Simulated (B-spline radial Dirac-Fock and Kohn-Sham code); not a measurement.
## Binding energies of Th²⁴⁺

System: thorium as Th²⁴⁺ in the configuration 1s2 2s2 2p6 3s2 3p6 3d10 4s2 4p6 4d10 4f14 5s2 5p4; nuclear rms radius 5.7848 fm (A = 232).

Level of theory: Dirac-Fock energy differences between relaxed states, corrected for Breit and QED terms; a radial atomic solver. The model has no electron correlation. Energies are counted from the vacuum level. Subshells whose hole state is unreliable or did not converge are left out.

All terms are in eV, carry their sign (relaxation lowers the binding energy) and add up to the binding energy; ⟨r⟩ is the mean radius of the orbital in the initial state.

| subshell | −ε (Koopmans) | relaxation | Gaunt | retardation | QED | binding energy | ⟨r⟩ (bohr) |
| --- | --- | --- | --- | --- | --- | --- | --- |
| K (1s) | 111033.8 | -89.35 | -491.99 | 47.33 | -236.83 | 110263.0 | 0.014 |
| L1 (2s) | 21233.3 | -48.82 | -59.21 | 4.56 | -38.63 | 21091.2 | 0.058 |
| L2 (2p1/2) | 20455.0 | -54.34 | -99.94 | 9.72 | -2.61 | 20307.8 | 0.048 |
| L3 (2p3/2) | 17016.4 | -48.85 | -64.15 | 15.04 | -4.91 | 16913.5 | 0.057 |
| M1 (3s) | 5832.5 | -23.16 | -11.82 | 0.92 | -9.11 | 5789.3 | 0.152 |
| M2 (3p1/2) | 5480.4 | -24.60 | -19.93 | 1.63 | -0.88 | 5436.6 | 0.143 |
| M3 (3p3/2) | 4682.8 | -21.72 | -12.42 | 3.07 | -1.31 | 4650.4 | 0.161 |
| M4 (3d3/2) | 4125.2 | -25.09 | -9.09 | 0.91 | 0.64 | 4092.6 | 0.139 |
| M5 (3d5/2) | 3962.6 | -24.11 | -6.44 | 0.99 | 0.23 | 3933.3 | 0.144 |
| N1 (4s) | 1926.4 | -6.17 | -2.93 | 0.25 | -2.41 | 1915.1 | 0.330 |
| N2 (4p1/2) | 1766.9 | -6.28 | -4.88 | 0.41 | -0.18 | 1756.0 | 0.329 |
| N4 (4d3/2) | 1300.7 | -5.34 | -1.72 | 0.17 | 0.18 | 1294.0 | 0.359 |
| N5 (4d5/2) | 1261.1 | -4.96 | -1.09 | 0.19 | 0.09 | 1255.4 | 0.370 |
| N6 (4f5/2) | 926.6 | -5.64 | -0.20 | -0.03 | 0.16 | 920.9 | 0.357 |
| N7 (4f7/2) | 916.5 | -5.43 | 0.08 | -0.03 | 0.13 | 911.3 | 0.362 |
| O1 (5s) | 819.7 | -0.66 | -0.87 | 0.08 | -0.69 | 817.5 | 0.659 |
| O2,3 (5p) | 714.3 | -0.55 | -0.99 | 0.19 | -0.07 | 712.9 | 0.731 |

For the deepest level, K (1s), the Breit terms make up -0.403 % of the binding energy, QED -0.215 % and orbital relaxation -0.081 %.

Going to the tabulated ground configuration of the next ion removes an electron from O2,3 (5p), computed at 712.9 eV. NIST lists 720 ± 40 eV as the ionisation energy of this species (theoretical), +7.08 eV from the computed value, within the stated uncertainty.
